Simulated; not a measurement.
**Nudged elastic band run: C₂H₅NSi**

Input file:

```yaml
crystal:
  periodic: [false, false, false]
  atoms:
    - { symbol: "N", position_ang: [0.056488, 2.309214, -0.805078] }
    - { symbol: C, position_ang: [0.022324, 1.051567, -0.359142] }
    - { symbol: C, position_ang: [-0.022068, -0.088534, 0.084452] }
    - { symbol: Si, position_ang: [-0.078391, -1.780896, 0.7409] }
    - { symbol: H, position_ang: [0.971957, 2.732606, -0.9129] }
    - { symbol: H, position_ang: [-0.596865, 2.554001, -1.541343] }
    - { symbol: H, position_ang: [1.310449, -2.319966, 0.864038] }
    - { symbol: H, position_ang: [-0.854739, -2.668063, -0.178538] }
    - { symbol: H, position_ang: [-0.720556, -1.836128, 2.090409] }
basis:
  gaussian: { orbitals: def2-SVP }
hamiltonian:
  xc: pbe0
  dispersion: d4
neb:
  order_check: false
  images: 9
  f_tol: 0.05
  max_iterations: 43
  initial_path: idpp
  final_atoms:
    - { symbol: "N", position_ang: [0.15689661, 2.1854494, -1.08741432] }
    - { symbol: C, position_ang: [0.07340361, 0.99037668, -0.49913924] }
    - { symbol: C, position_ang: [0.0070062, -0.12375295, 0.00346972] }
    - { symbol: Si, position_ang: [-0.08093948, -1.77977804, 0.7429888] }
    - { symbol: H, position_ang: [0.94050039, 2.77311781, -0.82489193] }
    - { symbol: H, position_ang: [-0.71032971, 2.69487182, -1.21700034] }
    - { symbol: H, position_ang: [1.30183931, -2.30810131, 0.94812122] }
    - { symbol: H, position_ang: [-0.82440648, -2.71956087, -0.1510773] }
    - { symbol: H, position_ang: [-0.77537145, -1.75882154, 2.06774139] }
```

Launched with:

```bash
$ dft run input.yaml --threads 1 --pin off --max-ram 2048MiB --backend cpu --events-out ev --progress --plain --runs-dir out
```

Output, in part (warnings, iteration lines, the closing report on the highest movable image, with atoms numbered from 0):

```
NEB end point (image 0): max|allowed force component| = 1.456e-2 eV/Å (the criterion of neb.relax_end_points is 1.000e-2)
NEB end point (image 10): max|allowed force component| = 1.056e-2 eV/Å (the criterion of neb.relax_end_points is 1.000e-2)
NEB iter   1: max|band force component| = 5.883e-1 eV/Å  barrier→ = 0.0201 eV  barrier← = 0.0198 eV  Δτ_max = 0.0213 Å  (284 SCF iters)
NEB iter   2: max|band force component| = 1.347e-1 eV/Å  barrier→ = 0.0157 eV  barrier← = 0.0154 eV  CI = image 5  Δτ_max = 0.0337 Å  (288 SCF iters)
NEB iter   3: max|band force component| = 1.068e-1 eV/Å  barrier→ = 0.0154 eV  barrier← = 0.0151 eV  CI = image 5  Δτ_max = 0.0218 Å  (278 SCF iters)
NEB iter   4: max|band force component| = 2.423e-2 eV/Å  barrier→ = 0.0153 eV  barrier← = 0.0150 eV  CI = image 5  Δτ_max = 0.0000 Å  (514 SCF iters)
Total energy: -11508.42450858 eV, -422.9268000000 hartree
Atom 0 at     0.126172     2.231457    -0.949898 Å, force    -0.004884    -0.016475     0.005639 eV/Å
Atom 1 at     0.055526     1.013814    -0.431667 Å, force     0.010485     0.017331    -0.003375 eV/Å
Atom 2 at    -0.004875    -0.112437     0.047598 Å, force    -0.005397    -0.004209    -0.000753 eV/Å
Atom 3 at    -0.086992    -1.781328     0.754515 Å, force     0.000523    -0.007354     0.002556 eV/Å
Atom 4 at     0.978002     2.772044    -0.893030 Å, force    -0.000816     0.000511    -0.000755 eV/Å
Atom 5 at    -0.670430     2.648052    -1.411330 Å, force     0.000410    -0.000596     0.000610 eV/Å
Atom 6 at     1.296763    -2.321455     0.923520 Å, force     0.001144     0.003549    -0.000653 eV/Å
Atom 7 at    -0.848174    -2.698122    -0.148958 Å, force    -0.001172     0.003256    -0.002588 eV/Å
Atom 8 at    -0.757392    -1.798225     2.092049 Å, force    -0.000292     0.003987    -0.000680 eV/Å
Dipole moment:     0.036819     0.643621    -0.273696 e Å
```

The run converged. A vibrational analysis at the climbing image gives one clearly imaginary mode, 326i cm⁻¹: a first-order saddle point.

Final band (atoms are numbered from 1 in the order of the input):

```
image  path coordinate (Å)  energy (eV)  height of N1 over the plane of its neighbours (Å)
    0                 0.00        0.000                                               0.23
    1                 0.07        0.000                                               0.23
    2                 0.15        0.001                                               0.20
    3                 0.22        0.006                                               0.14
    4                 0.29        0.012                                               0.07
    5                 0.37        0.015                                               0.00
    6                 0.44        0.013                                              -0.07
    7                 0.51        0.006                                              -0.14
    8                 0.58        0.001                                              -0.20
    9                 0.65        0.000                                              -0.23
   10                 0.73        0.000                                              -0.23
```

The run took 2.7 min on 1 thread of Intel(R) Xeon(R) Processor @ 2.70GHz, with other jobs on the host, peak memory 0.17 GiB.
